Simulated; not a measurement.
A set of 12 reactions (group exchange), with CCSD(T)/CBS values in kJ/mol:

| reaction | ΔE |
| --- | --- |
| `BC(C)C` + `COC[SiH2]F` → `B[SiH2]COC` + `CC(C)F` | 203.9 |
| `BCB(C)C` + `NC1(F)C=C1` → `BC1(F)C=C1` + `CB(C)CN` | 46.4 |
| `C[C](=O)[GeH2][F]` + `CC(O)Cl` → `C[CH](Cl)[GeH2][F]` + `CC(=O)O` | -102.2 |
| `OPS` + `[InH3]` → `O[PH][InH2]` + H₂S | -7.3 |
| `N[SiH](F)CCl` + `N=C=C(O)O` → `N[SiH](O)CCl` + `N=C=C(O)F` | 52.5 |
| `CN([SiH3])[SiH2]O` + CH₄ → `C[SiH2]N(C)[SiH3]` + H₂O | 107.4 |
| `[CH3][Sn]([F])([F])[I]` + CH₄ → `[CH3][Sn]([CH3])([F])[F]` + HI | 120.6 |
| `CB[SiH](O)I` + CH₄ → `C[SiH](O)I` + `BC` | -11.0 |
| `N[Si](N)(O)O[SiH3]` + `C=C=C[SiH3]` → `N[Si](O)([SiH3])O[SiH3]` + `C=C=CN` | 159.7 |
| `[SiH3][NH][AlH][SeH]` + `[F][SbH][SiH3]` → `[F][Sb]([SiH3])[SiH3]` + `[NH2][AlH][SeH]` | 18.0 |
| `O=COC(F)[SiH3]` + `CBNC` → `CBNC[SiH3]` + `O=COCF` | -14.0 |
| `[CH3][AlH][SiH2]CF` + `CCI` → `[CH3][AlH][CH3]` + `FC[SiH2]CI` | -12.9 |

Isolated molecules relaxed with PBE0-D4/def2-TZVP; ΔE leaves out vibrations. CBS: MP2 limit from def2 TZ/QZ plus the TZ coupled-cluster correction, frozen cores. This one scheme is used for every species. DFT in def2-TZVPP. B3LYP here is the variant with VWN-RPA as its local correlation; programs differ in this. def2 core potentials past Kr. For Ge, I, In, Sb, Se, Sn outer-core shells are correlated without core-valence functions, which leaves a few kJ/mol of doubt a bond. Scalar relativity is left out up to krypton. Each species was taken in one conformer, which may not be the lowest. Close contacts that the SMILES don't draw, and that count in the energies: F···Al 2.06 Å in `[CH3][AlH][SiH2]CF`.

(1) Give the mean, mean absolute and largest difference (level minus CCSD(T)/CBS, kJ/mol) for: PBE-D4, r2SCAN-D4, PBE0-D4, ωB97X-V, ωB97M-V, PBE, r2SCAN, PBE0, B3LYP, HF/def2-TZVPP, MP2/def2-QZVPP, SCS-MP2/def2-QZVPP, HF/CBS(def2), CCSD/CBS(def2). (An estimate is asked.)

The largest T1 diagnostic in the set is 0.015, for `O[PH][InH2]` (customary mark 0.02).

CCSD(T)/CBS is a level of theory with its own doubt, and the functionals carry their triple-zeta basis error, so these figures describe this set and don't rank the functionals.

Results:

(1) The calculation gave: 
```json
{"level": "PBE-D4", "mean": "-2.7", "mean absolute": "10.1", "largest": "-33.0"}
{"level": "r2SCAN-D4", "mean": "1.0", "mean absolute": "4.9", "largest": "-8.3"}
{"level": "PBE0-D4", "mean": "-2.1", "mean absolute": "6.4", "largest": "-20.1"}
{"level": "ωB97X-V", "mean": "-1.0", "mean absolute": "3.9", "largest": "-11.3"}
{"level": "ωB97M-V", "mean": "0.1", "mean absolute": "3.1", "largest": "6.4"}
{"level": "PBE", "mean": "-2.7", "mean absolute": "9.9", "largest": "-33.3"}
{"level": "r2SCAN", "mean": "1.1", "mean absolute": "4.9", "largest": "-8.7"}
{"level": "PBE0", "mean": "-2.1", "mean absolute": "5.9", "largest": "-20.0"}
{"level": "B3LYP", "mean": "0.0", "mean absolute": "4.5", "largest": "-11.7"}
{"level": "HF/def2-TZVPP", "mean": "1.9", "mean absolute": "8.4", "largest": "-17.8"}
{"level": "MP2/def2-QZVPP", "mean": "1.6", "mean absolute": "5.3", "largest": "15.6"}
{"level": "SCS-MP2/def2-QZVPP", "mean": "1.7", "mean absolute": "4.4", "largest": "9.2"}
{"level": "HF/CBS(def2)", "mean": "2.6", "mean absolute": "8.9", "largest": "-19.0"}
{"level": "CCSD/CBS(def2)", "mean": "-0.1", "mean absolute": "1.4", "largest": "-3.5"}
```

Wall-clock times of runs on species here (2 to 16 atoms): PBE-D4/def2-TZVPP single point (46 runs), 0.2 to 7 s each on 2 to 4 threads, plus one NVIDIA H100 GPU for 4 of the runs; r2SCAN-D4/def2-TZVPP single point (46 runs), 0.45 to 10 s each on 2 to 4 threads, plus one NVIDIA H100 GPU for 4 of the runs; wB97X-V/def2-TZVPP single point (46 runs), 0.45 to 15 s each on 2 to 4 threads, plus one NVIDIA H100 GPU for 4 of the runs; wB97M-V/def2-TZVPP single point (46 runs), 0.55 to 22 s each on 2 to 4 threads, plus one NVIDIA H100 GPU for 4 of the runs; PBE0-D4/def2-TZVP relaxation (46 runs), 0.6 s to 1.9 min each on 2 to 4 threads, plus one NVIDIA H100 GPU for 7 of the runs; PBE0-D4/def2-TZVP vibrational analysis (30 runs), 0.8 s to 6 min each on 2 to 4 threads, plus one NVIDIA H100 GPU for one of the runs. They ran on various AMD EPYC, Arm Neoverse and Intel Xeon processors (where recorded). Some hosts and some GPUs were shared with other jobs. The program was a development build.
